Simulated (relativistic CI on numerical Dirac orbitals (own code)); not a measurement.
**Sensitivity of the levels of Es66+ to α and to the nuclear radius**

Computed by Dirac-Coulomb-Breit CI, orbitals from a KLI potential per configuration, derivatives by finite differences, unscaled Slater integrals, QED left out (own radial code, finite nucleus).

CI space (outside the closed core [Ar] 3d10): 4s²4p³, 4s²4p²4d, 4s4p⁴, 4s²4p4d², 4p⁵, 4s²4p²4f, 4s4p³4d, 4s²4p4f². Levels of other configurations are missing.

With x = (α/α₀)² − 1 an excitation energy changes as ω = ω₀ + qx; K = 2q/ω₀ is the relative enhancement. Terms are leading LS components, so labels can repeat. The field-shift factor is F = δν/δ⟨r²⟩ for the transition from the lowest level.

Lowest level 4s²4p³ ²P°3/2.

| Level | ω₀ (cm⁻¹) | q (cm⁻¹) | K | F (GHz/fm²) |
| --- | --- | --- | --- | --- |
| 4s²4p²4d ²D3/2 | 2019365 | 145900 | 0.144 | 141 |
| 4s²4p²4d ²D5/2 | 2858209 | 942700 | 0.66 | 190 |
| 4s²4p³ ⁴S°3/2 | 3667016 | 5.565e+06 | 3.04 | -4360 |
| 4s²4p³ ²D°5/2 | 3730817 | 5.551e+06 | 2.98 | -4360 |
| 4s²4p³ ²P°1/2 | 3817709 | 5.563e+06 | 2.91 | -4350 |
| 4s²4p²4f ²F°5/2 | 5019399 | 961400 | 0.383 | 271 |
| 4s4p⁴ ⁴P5/2 | 5103329 | 5.978e+06 | 2.34 | -28900 |
| 4s²4p²4f ²F°7/2 | 5275807 | 1.178e+06 | 0.447 | 348 |
| 4s4p⁴ ²S1/2 | 5303380 | 5.98e+06 | 2.26 | -28100 |
| 4s4p⁴ ²P3/2 | 5317633 | 5.948e+06 | 2.24 | -26500 |
| 4s²4p²4d ⁴F5/2 | 5675983 | 5.703e+06 | 2.01 | -4220 |
| 4s²4p²4d ⁴D1/2 | 5687626 | 5.711e+06 | 2.01 | -4260 |
| 4s²4p²4d ⁴F3/2 | 5690118 | 5.715e+06 | 2.01 | -4660 |
| 4s²4p²4d ²G7/2 | 5745874 | 5.7e+06 | 1.98 | -4160 |
| 4s²4p²4d ²D5/2 | 5942574 | 5.716e+06 | 1.92 | -4530 |
| 4s²4p²4d ²D3/2 | 5980458 | 5.744e+06 | 1.92 | -6690 |
| 4s²4p²4d ²P1/2 | 5985803 | 5.734e+06 | 1.92 | -5410 |
| 4s²4p²4d ⁴D7/2 | 6409523 | 6.483e+06 | 2.02 | -4090 |
| 4s²4p²4d ²G9/2 | 6487542 | 6.476e+06 | 2 | -4080 |
| 4s²4p²4d ²P3/2 | 6507499 | 6.506e+06 | 2 | -4340 |
| 4s²4p²4d ²F5/2 | 6530788 | 6.505e+06 | 1.99 | -4200 |
| 4s²4p²4d ⁴P5/2 | 6657365 | 6.478e+06 | 1.95 | -4490 |
| 4s²4p²4d ²F7/2 | 6675134 | 6.496e+06 | 1.95 | -4090 |

At this charge energies of transitions that change n are usually good to better than 1 %, and those within a shell (Δn = 0) to a few per cent.
